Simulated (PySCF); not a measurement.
Cost against size for one kind of job: PySCF 2.14.0, density-fitted response routines, GIAO PBE0/pcSseg-1 NMR shielding, non-relativistic, gas phase; work: shieldings, charges and field gradients. Hardware: one thread of an Intel Xeon at 2.50 GHz (shared host). Other jobs ran on the host; a repeat could differ by tens of per cent or more. Peak memory is the resident size of the whole Python process, interpreter and libraries included.

```csv
species (SMILES),atoms,electrons,basis functions,SCF cycles,wall time,peak memory
CC#C[Si@](C)(F)Cl,13,70,163,14,?,?
B[CH](B)[GeH2][C](=C)Cl,16,86,195,12,97 s,0.81 GiB
CO[SiH2]OC[CH2][GeH3],19,92,210,12,98 s,1.0 GiB
CC(C)BN([SiH3])[SiH2]N,23,80,225,14,2.2 min,1.1 GiB
C=N[SiH2]C/C(C)=C\SC,22,86,232,14,?,?
```

Task: Estimate the withheld figures.

Result: `CC#C[Si@](C)(F)Cl`: 56 s, 0.73 GiB; `C=N[SiH2]C/C(C)=C\SC`: 3.4 min, 0.97 GiB.

Task: Which species took longest, and how many times the shortest run?

Result: `C=N[SiH2]C/C(C)=C\SC`, at 3.4 min: about 3.6 times the shortest (56 s).
